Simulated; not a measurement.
Reactions of CH$_{7}$B$_{2}$N (`CBBN`).

Calculated with an electronic-structure code (gas phase, PBE0-D4/def2-TZVP geometries, no zero-point term in ΔE). CCSD(T)/CBS is the MP2 limit (def2-TZVPP, def2-QZVPP) plus CCSD(T) − MP2 in def2-TZVPP, frozen cores. This one scheme is used for every species. def2 core potentials past Kr. For Hf, I outer-core shells are correlated without core-valence functions, which leaves a few kJ/mol of doubt a bond. One conformer a species, not always the lowest.

| reaction | CCSD/CBS(def2) (kJ/mol) |
| --- | --- |
| `CBBN` + `N[SiH3]` → `CB[SiH2]N` + `BN` | -3 |
| `CBBN` + HI → `CBI` + `BN` | -107 |
| `CBBN` + `O[SiH3]` → `NBO[SiH3]` + `BC` | -145 |
| `CBBN` + `C=C[Si](N)(O)F` → `C=C[Si](N)(F)OC` + `BBN` | 101 |
| `CBBN` + `NC=O` → `NBNC=O` + `BC` | -104 |
| `CBBN` + `O[SiH](O)F` → `CBO[SiH](O)F` + `BN` | -167 |
| `CBBN` + `O=CO` → `CBOC=O` + `BN` | -141 |
| `CBBN` + `N=CO` → `NB/N=C/O` + `BC` | -91 |
| `CBBN` + `[NH2][Hf]([OH])([OH])[OH]` → `C[O][Hf]([NH2])([OH])[OH]` + `BBN` | 96 |
| `CBBN` + H₂S → `NBS` + `BC` | -88 |

Problem. Give the CCSD(T)/CBS values in the same order. (Estimate.)

Solution. The program gave: -4, -110, -144, 103, -104, -167, -141, -91, 97, -89 kJ/mol.

Largest T1 diagnostic: 0.016, for `O=CO`.

Wall-clock times of runs on species here: PBE0-D4/def2-TZVP vibrational analysis (22 runs), 2.9 s to 4.6 min each. They ran on 2 to 4 threads of various AMD EPYC, Arm Neoverse and Intel Xeon processors (where recorded), plus one NVIDIA H100 GPU for one of the runs. Some shared hosts and GPUs; development build.
